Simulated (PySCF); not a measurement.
Cartesian coordinates in Å; atom numbers follow the order of the lines, from 1:
```xyz
23

Zr    0.3987    0.0824    0.1851
S    -0.1900   -0.0563    2.8999
C    -1.3475   -1.4396    2.8907
C    -1.3129    1.3480    3.0485
H    -2.1102   -1.2755    2.1165
H    -1.8059   -1.5544    3.8821
H    -0.7605   -2.3306    2.6350
H    -2.0741    1.2944    2.2576
H    -1.7757    1.3562    4.0446
H    -0.7030    2.2479    2.9014
S    -0.0072    0.0504   -2.6208
C     1.0228   -1.3846   -3.0072
C     1.1029    1.3792   -3.1372
H     1.9833   -1.2940   -2.4819
H     1.1656   -1.4554   -4.0943
H     0.4870   -2.2749   -2.6509
H     2.0507    1.2950   -2.5884
H     1.2602    1.3278   -4.2234
H     0.6101    2.3288   -2.8873
F     2.1870    0.1272   -0.6093
F    -1.5385    0.1067   -0.0187
F     0.6073    1.9076    0.8104
F     0.6072   -1.7967    0.6258
```

Geometry: PBE0-D3(BJ)/def2-SVP; GIAO shifts from PySCF, gas phase, scalar relativity only through the core potential, averaged over equivalent atoms.

At KT2/pcSseg-1 (def2-TZVP on Zr) (284 basis functions):
```csv
atoms,δ (ppm)
S2/S11,-25.1
C3/C4/C12/C13,24.8
H5/H6/H7/H8/H9/H10/H14/H15/H16/H17/H18/H19,2.37
F20/F21/F22/F23,128.1
```

Referencing at the same level of theory: $^{33}$S (σ = 518.69 ppm) against CS2; TMS for $^{13}$C (σ = 183.22 ppm) and $^{1}$H (σ = 31.18 ppm); $^{19}$F (σ = 138.57 ppm) against CFCl3.

Q: What do these become at PBE0/pcSseg-1 (def2-TZVP on Zr)?

A: 
```
                                     atoms  δ at PBE0/pcSseg-1 (def2-TZVP on Zr)  change
                                    S2/S11                                 -59.0   -33.9
                             C3/C4/C12/C13                                  23.4    -1.4
H5/H6/H7/H8/H9/H10/H14/H15/H16/H17/H18/H19                                  2.34   -0.03
                           F20/F21/F22/F23                                 124.4    -3.7
```

Scale: $^{33}$S (σ = 495.66 ppm) vs CS2; TMS for $^{13}$C (σ = 184.41 ppm) and $^{1}$H (σ = 31.27 ppm); $^{19}$F (σ = 177.25 ppm) vs CFCl3 (reference shieldings calculated alike).

The largest change is at S2/S11 (sulfur bonded to 2 C, Zr). Cost: 284 basis functions.

Zr is described by an effective core potential, so it has no shielding of its own here; spin–orbit effects on the atoms bonded to it, which can be large, are absent, and the values of these neighbours are rough. The averaged F atoms aren't alike in the static structure (σ from -4 to 31 ppm); the average presumes fast exchange among these sites. Unscaled 19F shifts against computed CFCl3 carry errors that often reach 10 to 50 ppm.

Wall times with 23 atoms in the input: KT2/pcSseg-1 Zr:def2-TZVP NMR shielding, 55 s; PBE0/pcSseg-1 Zr:def2-TZVP NMR shielding, 58 s. They ran on 2 threads of Intel Xeon 6975P-C. Each time covers all that its run computed. The hosts were shared, so the times are rough.
